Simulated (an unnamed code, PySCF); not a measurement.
Reaction 2 R1 → P1 + P2, each structure at its B3LYP-D3(BJ)/def2-TZVP stationary point, reached from a drawn start (curvature not checked).
P1, I4Se (SMILES I[Se](I)(I)I) (charge 0, multiplicity 1):
```xyz
5

Se     0.00001     0.00064    -0.00003
I     -0.00504     1.52793     2.20567
I     -0.00758     1.56803    -2.17747
I      2.19635    -1.53947    -0.01527
I     -2.18375    -1.55723    -0.01290
```
R1: I3Se (SMILES I[Se](I)I), charge 0, multiplicity 2.
P2: I2Se (SMILES I[Se]I), charge 0, multiplicity 1.

P less R. No zero-point or thermal terms; singlets are restricted closed shells; open shells are unrestricted; no spin–orbit coupling.

Programs: unnamed code; PySCF for the D3/D4 terms. All values are computed, each at the level named. Elements past Kr take the def2 small-core potentials, without spin–orbit coupling.

Question: One of these levels gives -3.18 kcal/mol for the reaction energy. Name it.
A. HF/def2-QZVPP
B. BLYP-D4/def2-TZVPP
C. B3LYP-D3(BJ)/def2-TZVPP
D. CAM-B3LYP-D4/def2-TZVPP

Answer: D, CAM-B3LYP-D4/def2-TZVPP. The others give 17.11 (HF/def2-QZVPP), -4.96 (BLYP-D4/def2-TZVPP), -5.48 (B3LYP-D3(BJ)/def2-TZVPP)

Doubts at one or more of the structures used: a spin-contaminated determinant (HF/def2-QZVPP).
